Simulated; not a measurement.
The numbers below are computed, except where a source is named.
Q: Species: Bh+. Configuration: [Rn] 5f14 6d4 7s2 (the NIST ground configuration). Code: a radial shooting solver on a logarithmic mesh with Libxc functionals. Model: Dirac Kohn-Sham, BLYP, spin-unpolarised, spherical densities, finite nucleus; open shells are shared between the two j in proportion to 2j + 1; Fermi nuclear charge, rms radius 5.97 fm (estimated from 0.836 A^(1/3) + 0.57 fm).

Spin-orbit splittings of the eigenvalues, e(l+1/2) - e(l-1/2), with zeta = 2 splitting/(2l+1) and mean radii in bohr:

shell  occ.  splitting (eV)  zeta (eV)  <r> j=l-1/2  <r> j=l+1/2
2p        6               ?          ?      0.03454      0.04705
3p        6            2008       1338       0.1074       0.1297
3d       10           362.4      145.0       0.1108       0.1171
4p        6           561.1      374.1       0.2446       0.2860
4d       10           94.88      37.95       0.2780       0.2894
4f       14           27.35      7.814       0.2696       0.2749
5p        6           154.4      102.9       0.5078       0.5919
5d       10           22.36      8.943       0.6345       0.6613
5f       14           4.089      1.168       0.8212       0.8433
6p        6           27.80      18.53        1.145        1.397
6d        4           1.854     0.7418        1.975        2.123

Estimate the 2p splitting.

A: 8392 eV (zeta = 5595 eV).

Run time: the run behind this took 0.19 s on one thread (processor not recorded).
